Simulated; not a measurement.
Total energies of Al(NMe3)Et3 (C₉H₂₄AlN) from the program at PBE0-D4/def2-SVP, gas phase (1 Eh = 27.2114 eV = 2625.5 kJ/mol). The reference geometry is relaxed at PBE-D4/def2-SVP.

```tsv
atom	x (Å)	y (Å)	z (Å)
Al1	-0.349	-0.080	0.195
N2	1.170	0.117	-1.292
C3	0.521	0.255	-2.614
C4	1.986	1.318	-1.006
C5	2.019	-1.093	-1.265
H6	1.281	0.390	-3.417
H7	-0.154	1.131	-2.603
H8	-0.080	-0.648	-2.829
H9	1.342	2.216	-1.030
H10	2.430	1.233	0.003
H11	2.800	1.431	-1.757
H12	2.501	-1.184	-0.274
H13	1.389	-1.988	-1.431
H14	2.803	-1.047	-2.054
C15	-1.068	1.791	0.321
C16	-2.385	1.842	1.118
H17	-1.241	2.231	-0.690
H18	-0.323	2.464	0.805
H19	-2.802	2.868	1.225
H20	-3.178	1.225	0.643
H21	-2.257	1.445	2.149
C22	0.596	-0.741	1.836
C23	1.717	0.097	2.468
H24	0.936	-1.794	1.696
H25	-0.238	-0.832	2.574
H26	2.029	-0.261	3.475
H27	2.644	0.095	1.850
H28	1.423	1.162	2.587
C29	-1.574	-1.446	-0.625
C30	-2.500	-2.113	0.410
H31	-0.993	-2.243	-1.149
H32	-2.194	-0.972	-1.422
H33	-3.190	-2.866	-0.033
H34	-1.921	-2.635	1.202
H35	-3.140	-1.368	0.932
```

```json
{"state": "charge 0 singlet", "geometry": "reference", "energy (Eh)": "-653.64063"}
{"state": "charge 1 doublet", "geometry": "reference", "energy (Eh)": "-653.35050"}
{"state": "charge 1 doublet", "geometry": "relaxed at PBE-D4/def2-SVP", "energy (Eh)": "-653.37576"}
{"state": "free Al atom (doublet)", "geometry": "–", "energy (Eh)": "-242.16443"}
{"state": "free N atom (quartet)", "geometry": "–", "energy (Eh)": "-54.47898"}
{"state": "free C atom (triplet)", "geometry": "–", "energy (Eh)": "-37.76066"}
{"state": "free H atom (doublet)", "geometry": "–", "energy (Eh)": "-0.50029"}
```

Work out the vertical ionisation energy to the doublet.

E(charge 1 doublet) − E(charge 0 singlet) = -653.35050 − (-653.64063) = 0.29013 Eh = 7.89 eV. For comparison, −ε of the highest occupied level is 6.17 eV at this level, 1.72 eV less.

How much does the charge 1 doublet relax, and what is the adiabatic ionisation energy?

Relaxation: -653.35050 − (-653.37576) = 0.02526 Eh = 0.69 eV. Adiabatic ionisation energy: 0.26487 Eh = 7.21 eV, without zero-point energy. 

What is the binding energy per atom against free atoms?

Atoms: 1 × (-242.16443) + 1 × (-54.47898) + 9 × (-37.76066) + 24 × (-0.50029) = -648.49631 Eh. Binding: -648.49631 − (-653.64063) = 5.14432 Eh = 139.98 eV, or 4.00 eV for each of 35 atoms (no zero-point energy, no counterpoise term).

Time and hardware: 3 timed runs behind this (PBE0-D4/def2-SVP single point; inputs of 35 atoms) needed 13 to 65 s of wall time each, on 4 threads of Arm Neoverse V1. Launch command: `dft run in.yaml --threads 4 --pin off --events-out ev --progress --plain --max-ram 6963MiB`. The hosts were shared, so the times are rough. The program was a development build.
